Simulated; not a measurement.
trans-[MnF2(acac)2]- (C10H14F2MnO4⁻). Total charge -1; quintet. Geometry PBE-D4/def2-SVP; atoms count from 1.

```xyz
31

C     0.500    2.812    0.123
C     0.946    3.799    1.195
C     1.324    2.625   -1.015
C     1.044    1.698   -2.051
C     2.046    1.549   -3.189
C    -0.938   -2.685   -0.296
C    -0.445   -3.946   -0.995
C    -1.073   -2.698    1.115
C    -1.470   -1.573    1.882
C    -1.514   -1.702    3.399
F    -2.548    0.743   -1.011
F     0.663   -0.193    0.262
Mn   -0.957    0.279   -0.380
O    -0.593    2.208    0.356
O     0.024    0.946   -2.117
O    -1.171   -1.695   -1.055
O    -1.780   -0.433    1.420
H     1.790    4.442    0.876
H     0.086    4.432    1.496
H     1.252    3.227    2.097
H     2.251    3.214   -1.085
H     2.806    2.355   -3.213
H     1.505    1.513   -4.157
H     2.565    0.572   -3.077
H    -0.433   -4.837   -0.336
H    -1.077   -4.147   -1.885
H     0.585   -3.763   -1.371
H    -0.829   -3.628    1.649
H    -1.447   -2.751    3.752
H    -2.444   -1.235    3.784
H    -0.665   -1.126    3.828
```

Single mean-field runs in def2-TZVP are fitted with def2-universal-jkfit.

**Question.** Estimate the Mulliken populations of the heavy atoms from the PBE0/def2-TZVP orbitals of the program.

**Answer.** 
| atom | charge (e) | spin (α − β) | d electrons |
| --- | --- | --- | --- |
| C1 | 0.40 | 0.01 | – |
| C2 | -0.39 | 0.00 | – |
| C3 | -0.44 | 0.00 | – |
| C4 | 0.40 | 0.01 | – |
| C5 | -0.39 | 0.00 | – |
| C6 | 0.40 | 0.01 | – |
| C7 | -0.39 | 0.00 | – |
| C8 | -0.44 | 0.00 | – |
| C9 | 0.40 | 0.01 | – |
| C10 | -0.39 | 0.00 | – |
| F11 | -0.49 | 0.02 | – |
| F12 | -0.52 | 0.00 | – |
| Mn13 | 0.90 | 3.91 | 5.15 |
| O14 | -0.40 | 0.00 | – |
| O15 | -0.40 | 0.00 | – |
| O16 | -0.40 | 0.00 | – |
| O17 | -0.40 | 0.00 | – |
Mulliken values depend strongly on the basis.

**Question.** Where does the spin sit?

**Answer.** Summed by element: C 0.05, F 0.02, Mn 3.91, O 0.01, H 0.01, of 4 unpaired in all. Largest on single atoms: Mn13 3.91, F11 0.02, C9 0.01.

**Question.** And the Mayer bond orders between heavy atoms (over 0.3)?

**Answer.** F11–Mn13 0.84 (1.77 Å); F12–Mn13 0.74 (1.81 Å); Mn13–O14 0.42 (2.10 Å); Mn13–O15 0.41 (2.10 Å); Mn13–O16 0.42 (2.10 Å); Mn13–O17 0.41 (2.10 Å); C1–C2 0.97 (1.52 Å); C1–C3 1.35 (1.42 Å); C1–O14 1.52 (1.27 Å); C3–C4 1.34 (1.42 Å); C4–C5 0.97 (1.52 Å); C4–O15 1.53 (1.27 Å); C6–C7 0.97 (1.52 Å); C6–C8 1.35 (1.42 Å); C6–O16 1.52 (1.27 Å); C8–C9 1.34 (1.42 Å); C9–C10 0.97 (1.52 Å); C9–O17 1.53 (1.27 Å).
